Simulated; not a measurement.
Reactions of C₂H₅FO₂Si (`O[SiH](F)C1CO1`).

Program: an electronic-structure code. Geometries: PBE0-D4/def2-TZVP. ΔE: electronic, gas phase. CBS: MP2 limit from def2 TZ/QZ plus the TZ coupled-cluster correction, frozen cores. This one scheme is used for every species. Functionals use def2-TZVPP. B3LYP here is the variant with VWN-RPA as its local correlation; programs differ in this. def2 core potentials past Kr. For I outer-core shells are correlated without core-valence functions, which leaves a few kJ/mol of doubt a bond. One conformer a species, not always the lowest.

```json
{"reaction": "`O[Si@@H](F)[C@@H]1CO1` + `N[SiH](O)F` → `O[Si@@H](F)N[Si@@H](O)F` + `C1CO1`", "B3LYP-D4 (kcal/mol)": "-20.1", "r2SCAN-D4 (kcal/mol)": "-19.9", "CCSD(T)/CBS(def2) (kcal/mol)": "-19.9"}
{"reaction": "`O[Si@@H](F)[C@@H]1CO1` + `O[SiH]` → `F[SiH2]C1CO1` + `O[Si]O`", "B3LYP-D4 (kcal/mol)": "-11.3", "r2SCAN-D4 (kcal/mol)": "-11.4", "CCSD(T)/CBS(def2) (kcal/mol)": "-10.9"}
{"reaction": "`O[Si@@H](F)[C@@H]1CO1` + HI → `IC1CO1` + `O[SiH2]F`", "B3LYP-D4 (kcal/mol)": "10.6", "r2SCAN-D4 (kcal/mol)": "11.0", "CCSD(T)/CBS(def2) (kcal/mol)": "10.5"}
{"reaction": "`O[Si@@H](F)[C@@H]1CO1` + NH₃ → `N[SiH](O)F` + `C1CO1`", "B3LYP-D4 (kcal/mol)": "-17.1", "r2SCAN-D4 (kcal/mol)": "-17.1", "CCSD(T)/CBS(def2) (kcal/mol)": "-17.1"}
{"reaction": "`O[Si@@H](F)[C@@H]1CO1` + H₂ → `F[SiH2]C1CO1` + H₂O", "B3LYP-D4 (kcal/mol)": "24.2", "r2SCAN-D4 (kcal/mol)": "25.7", "CCSD(T)/CBS(def2) (kcal/mol)": "23.6"}
{"reaction": "`O[Si@@H](F)[C@@H]1CO1` → `FC1CO1` + `O[SiH]`", "B3LYP-D4 (kcal/mol)": "91.1", "r2SCAN-D4 (kcal/mol)": "96.4", "CCSD(T)/CBS(def2) (kcal/mol)": "95.4"}
{"reaction": "`O[Si@@H](F)[C@@H]1CO1` → `CC(=O)O[SiH2]F`", "B3LYP-D4 (kcal/mol)": "-32.0", "r2SCAN-D4 (kcal/mol)": "-30.7", "CCSD(T)/CBS(def2) (kcal/mol)": "-29.1"}
{"reaction": "`O[Si@@H](F)[C@@H]1CO1` + `NCF` → `N[SiH](O)F` + `FCC1CO1`", "B3LYP-D4 (kcal/mol)": "-18.9", "r2SCAN-D4 (kcal/mol)": "-19.2", "CCSD(T)/CBS(def2) (kcal/mol)": "-20.5"}
{"reaction": "`O[Si@@H](F)[C@@H]1CO1` → `C=C(F)[SiH](O)O`", "B3LYP-D4 (kcal/mol)": "-4.8", "r2SCAN-D4 (kcal/mol)": "-1.8", "CCSD(T)/CBS(def2) (kcal/mol)": "-2.7"}
{"reaction": "`O[Si@@H](F)[C@@H]1CO1` + `C=O` → `O=CC1CO1` + `O[SiH2]F`", "B3LYP-D4 (kcal/mol)": "-0.5", "r2SCAN-D4 (kcal/mol)": "-1.4", "CCSD(T)/CBS(def2) (kcal/mol)": "0.0"}
```

Largest T1 diagnostic: 0.016, for `O[SiH]`.

Wall times of runs on species here (2 to 12 atoms): PBE0-D4/def2-TZVPP single point (20 runs), 0.05 to 9.5 s each on 2 to 4 threads, plus one NVIDIA H100 GPU for one of the runs; r2SCAN-D4/def2-TZVPP single point (20 runs), 0.2 to 13 s each on 2 to 4 threads, plus one NVIDIA H100 GPU for one of the runs; CCSD(T)/def2-TZVPP single point (20 runs), 0.1 s to 7.8 min each on 2 to 4 threads, plus one NVIDIA H100 GPU for 2 of the runs; PBE0-D4/def2-TZVP vibrational analysis (17 runs), 0.15 s to 4.9 min each on 2 to 4 threads. They ran on various AMD EPYC, Arm Neoverse and Intel Xeon processors (where recorded). Some hosts and some GPUs were shared, and the program was a development build.
